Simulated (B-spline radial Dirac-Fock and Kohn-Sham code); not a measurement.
## Electron momentum distribution of Bk⁵⁰⁺: Compton profiles

System: berkelium as Bk⁵⁰⁺, 1s2 2s2 2p6 3s2 3p6 3d10 4s2 4p6 4d10 4f1.

Method: the impulse approximation on Dirac-Fock orbitals of the configuration average with a finite nucleus. Computed with a B-spline atomic structure program. pz is in atomic units of momentum; subshell profiles are per electron, for a selection of subshells; open shells are spread over both j values by their weights.

```
  pz  J total  J 2p1/2   J 3p1/2   J 3d3/2   J 4f7/2
   0    1.777   0.0117    0.0310    0.0224    0.0365
0.56    1.773   0.0117    0.0310    0.0224    0.0365
0.79    1.769   0.0117    0.0310    0.0224    0.0365
 1.1    1.762   0.0117    0.0310    0.0224    0.0365
 1.6    1.746   0.0117    0.0310    0.0224    0.0365
 2.2    1.719   0.0117    0.0310    0.0224    0.0365
 3.1    1.660   0.0117    0.0309    0.0224    0.0364
 4.4    1.536   0.0117    0.0305    0.0224    0.0364
 6.2    1.305   0.0117    0.0294    0.0223    0.0355
 8.7   0.9598   0.0116    0.0263    0.0219    0.0314
  12   0.6340   0.0115    0.0198    0.0202    0.0211
  17   0.3914   0.0109   0.00963    0.0153   0.00791
  24   0.2184  0.00951   0.00253   0.00793   0.00152
  35  0.09420  0.00656   0.00114   0.00210  0.000121
  49  0.03891  0.00347  0.000934  0.000375  7.55e-06
  69  0.01516  0.00129  0.000403  4.30e-05    < 1e-6
```

J(0) = 1.777. The 4d5/2 subshell gives the largest part, 17 %.

Mean momentum ⟨p⟩ by subshell (a.u.): 1s1/2 124, 2s1/2 43.9, 2p1/2 56.7, 2p3/2 44.0, 3s1/2 21.8, 3p1/2 25.8, 3p3/2 22.1, 3d3/2 26.5, 3d5/2 25.4, 4s1/2 12.7, 4p1/2 14.3, 4p3/2 12.9, 4d3/2 14.6, 4d5/2 14.1, 4f5/2 15.9, 4f7/2 15.7.
